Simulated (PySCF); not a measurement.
Compound: C2H6BFO3.
Cartesian coordinates in Å at the PBE0-D3(BJ)/def2-SVP level; atoms count from 1:
```
atom  x, y, z in Å
C1    -1.909    0.029    0.808
C2    -0.778   -0.410   -0.081
F3    -1.243   -0.541   -1.366
O4     0.221    0.547   -0.077
B5     1.523    0.227   -0.375
O6     2.420    1.232   -0.563
O7     1.909   -1.072   -0.454
H8    -2.274    1.010    0.470
H9    -1.564    0.117    1.847
H10   -2.731   -0.698    0.764
H11   -0.369   -1.394    0.208
H12    1.997    2.095   -0.507
H13    2.842   -1.153   -0.675
```

Level: B3LYP/def2-SVPD in PySCF, non-relativistic, on one gas-phase PBE0-D3(BJ)/def2-SVP geometry that isn't relaxed in the solvent. The solvent is an IEF-PCM continuum (cavity from Bondi-type radii × 1.2), and excitations are vertical TDDFT with non-equilibrium linear response and a frozen core. Specific hydrogen bonds and non-electrostatic terms are outside this model.

Gas-phase singlets (H = HOMO, L = LUMO):

```
state  E (eV)  λ (nm)      f  leading configuration
   S1   7.856     158  0.007                H→L 71%
   S2   7.957     156  0.003              H-1→L 46%
   S3   7.995     155  0.001              H-2→L 63%
   S4   8.841     140  0.024              H→L+1 55%
   S5   8.906     139  0.038              H→L+2 45%
```

Task: What are the lowest 5 singlets in benzene (ε = 2.271)?

Result: 
| state | E (eV) | λ (nm) | f | leading configuration | change by rank (eV) |
| --- | --- | --- | --- | --- | --- |
| S1 | 7.943 | 156 | 0.007 | H→L 66% | +0.087 |
| S2 | 8.036 | 154 | 0.003 | H-2→L 46% | +0.079 |
| S3 | 8.076 | 154 | 0.003 | H-1→L 59% | +0.081 |
| S4 | 8.957 | 138 | 0.054 | H→L+2 56% | +0.116 |
| S5 | 9.036 | 137 | 0.038 | H→L+1 26% | +0.130 |

Task: Give the list for acetone (ε = 20.49), n² = 1.85.

Result: 
| state | E (eV) | λ (nm) | f | leading configuration | change by rank (eV) |
| --- | --- | --- | --- | --- | --- |
| S1 | 8.029 | 154 | 0.006 | H→L 65% | +0.173 |
| S2 | 8.115 | 153 | 0.003 | H-2→L 45% | +0.158 |
| S3 | 8.168 | 152 | 0.003 | H-1→L 59% | +0.173 |
| S4 | 9.057 | 137 | 0.050 | H→L+1 68% | +0.216 |
| S5 | 9.180 | 135 | 0.045 | H→L+2 49% | +0.274 |

Task: The ground-state energy changes by -0.322 eV from gas to acetone. By how much does the total energy of gas-phase S1 change?

Result: E(S1) = E(S0) + excitation energy, so it changes by -0.322 + 0.173 = -0.149 eV: it is lowered less than the ground state, which is what a blue shift means. This is the vertical state, with the slow part of the continuum still set for S0.

Task: How do the frontier levels move from gas to acetone?

Result: 
| orbital | gas (eV) | solvent (eV) | change (eV) | Löwdin shares, gas | Löwdin shares, solvent |
| --- | --- | --- | --- | --- | --- |
| LUMO+2 | 0.81 | 1.00 | +0.19 | C1 27 %, H9 14 %, H10 13 %, C2 8 % | C1 23 %, O7 13 %, H10 10 %, H8 9 % |
| LUMO+1 | 0.66 | 0.99 | +0.33 | O6 29 %, O7 22 %, H13 14 %, H12 13 % | O6 25 %, O7 17 %, O4 12 %, H12 11 % |
| LUMO | -0.33 | -0.13 | +0.20 | B5 45 %, O7 13 %, O6 12 %, H13 8 % | B5 49 %, O6 11 %, O7 11 %, H13 6 % |
| HOMO | -8.99 | -8.99 | 0.00 | O4 27 %, C2 20 %, F3 20 %, H11 13 % | O4 28 %, C2 21 %, F3 17 %, H11 13 % |
| HOMO-1 | -9.22 | -9.22 | 0.00 | O4 51 %, O6 19 %, F3 9 %, B5 6 % | O4 47 %, O6 26 %, F3 8 %, B5 6 % |
| HOMO-2 | -9.39 | -9.32 | +0.07 | O7 49 %, O6 35 %, B5 8 % | O7 52 %, O6 28 %, B5 8 %, O4 6 % |
| HOMO-3 | -10.19 | -10.23 | -0.04 | F3 37 %, O6 19 %, O4 14 %, C1 11 % | F3 29 %, O6 23 %, C1 14 %, O4 12 % |

The HOMO–LUMO gap goes from 8.66 to 8.86 eV. Rows go by rank; for LUMO+1 and LUMO+2 the atom shares or the degeneracy differ between the runs, so the row needn't follow one orbital. Shares within a degenerate set are those of one arbitrary member.

Run times: 3 timed runs behind this (TDDFT B3LYP/def2-SVPD; inputs of 13 atoms) took 60 s to 3.8 min of wall time each, on one thread (processor not recorded).
